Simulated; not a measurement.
Program: an electronic-structure code.

C$_{2}$H$_{2}$F$_{4}$O, SMILES `FCOC(F)(F)F` at its PBE0-D4/def2-TZVP geometry, where that method's forces vanish. The species carries charge 0 and has multiplicity 1.

```csv
atom,x (Å),y (Å),z (Å)
F1,-1.488,0.284,-1.336
C2,-1.132,0.391,-0.029
O3,0.216,0.749,0.077
C4,1.116,-0.258,0.090
F5,0.952,-1.055,1.154
F6,1.040,-1.032,-0.990
F7,2.319,0.278,0.150
H8,-1.695,1.208,0.420
H9,-1.328,-0.564,0.465
```

For each bond, give half the difference of the two atoms' forces along it (eV/Å; positive pushes the atoms apart) under PBE-D4, r2SCAN-D4, B3LYP-D4, ωB97M-V in def2-TZVPP. (An estimate is asked.)

The calculation gave: 
```json
{"bond": "F1–C2", "length (Å)": "1.359", "PBE-D4": "0.56", "r2SCAN-D4": "0.32", "B3LYP-D4": "0.38", "ωB97M-V": "0.25"}
{"bond": "C2–O3", "length (Å)": "1.398", "PBE-D4": "0.18", "r2SCAN-D4": "0.20", "B3LYP-D4": "0.18", "ωB97M-V": "0.15"}
{"bond": "C2–H8", "length (Å)": "1.089", "PBE-D4": "0.03", "r2SCAN-D4": "-0.11", "B3LYP-D4": "-0.20", "ωB97M-V": "-0.17"}
{"bond": "C2–H9", "length (Å)": "1.093", "PBE-D4": "0.02", "r2SCAN-D4": "-0.12", "B3LYP-D4": "-0.16", "ωB97M-V": "-0.16"}
{"bond": "O3–C4", "length (Å)": "1.351", "PBE-D4": "0.21", "r2SCAN-D4": "0.05", "B3LYP-D4": "0.02", "ωB97M-V": "0.03"}
{"bond": "C4–F5", "length (Å)": "1.339", "PBE-D4": "0.55", "r2SCAN-D4": "0.22", "B3LYP-D4": "0.28", "ωB97M-V": "0.12"}
{"bond": "C4–F6", "length (Å)": "1.331", "PBE-D4": "0.55", "r2SCAN-D4": "0.22", "B3LYP-D4": "0.27", "ωB97M-V": "0.13"}
{"bond": "C4–F7", "length (Å)": "1.319", "PBE-D4": "0.55", "r2SCAN-D4": "0.20", "B3LYP-D4": "0.21", "ωB97M-V": "0.13"}
```

B3LYP here is the variant with VWN-RPA as its local correlation; programs differ in this.

Wall-clock times of runs on this molecule (9 atoms): PBE-D4/def2-TZVPP single point, 1.1 s; PBE0-D4/def2-TZVPP single point, 1.2 s; r2SCAN-D4/def2-TZVPP single point, 1.7 s; B3LYP-D4/def2-TZVPP single point, 1.9 s; wB97M-V/def2-TZVPP single point, 3.8 s; PBE0-D4/def2-TZVP relaxation, 16 s. They ran on 4 threads of AMD EPYC 9R45. The hosts were shared, and the program was a development build.
